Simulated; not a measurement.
The radium ion Ra41+, 47 electrons, occupied as [Kr] 4d10 4f1. Calculated with a radial shooting solver on a logarithmic mesh with Libxc functionals: scalar-relativistic Kohn-Sham, SCAN, spin-polarised, spherical densities, finite nucleus; open shells are filled with parallel spins first (spin-orbit coupling, left out, can overturn this in heavy ions); meta-GGA in the generalised Kohn-Sham scheme; Fermi nuclear charge, rms radius 5.7211 fm.

Normalised radial functions P(r) = r R(r), r in bohr:

```
   r/bohr * 4p up, o 4d up, + 4d down (the largest magnitude, 2.04, reaches the edge; | marks zero, & curves that meet)
 0.000816                             &
 0.001037                             &
 0.001319                             &
 0.001676                             &
 0.002131                             &
 0.002709                             &*
 0.003444                             &*
 0.004378                             &*
 0.005566                             & *
 0.007075                             &  *
 0.008995                             &   *
  0.01143                             &    *
  0.01454                             |&     *
  0.01848                             |&       *
  0.02349                             | &        *
   0.0301                             |   &       *
  0.03827                             |     &    *
  0.04865                             |      * &
  0.06185                             |*           &
  0.07862                      *      |               &
  0.09995              *              |               &
   0.1271             *               |           &
   0.1615                    *        |  &
   0.2053                   &         |     *
    0.261       &                     |                    *
   0.3318   &                         |                          *
   0.4218        &                    |                     *
   0.5363                 &           |          *
   0.6817                        &    |   *
   0.8667                            &|*
    1.102                             &
```

4p up: eigenvalue -2442.9 eV, 2 radial nodes at r = 0.0639, 0.188 bohr, <r> = 0.341 bohr, 90 % of the charge inside 0.488 bohr. 4d up: eigenvalue -2132.2 eV, 1 radial node at r = 0.171 bohr, <r> = 0.343 bohr, 90 % of the charge inside 0.500 bohr. 4d down: eigenvalue -2129.3 eV, 1 radial node at r = 0.171 bohr, <r> = 0.343 bohr, 90 % of the charge inside 0.500 bohr.

Cost: the calculation behind this took 0.17 s of wall time on one thread (processor not recorded).
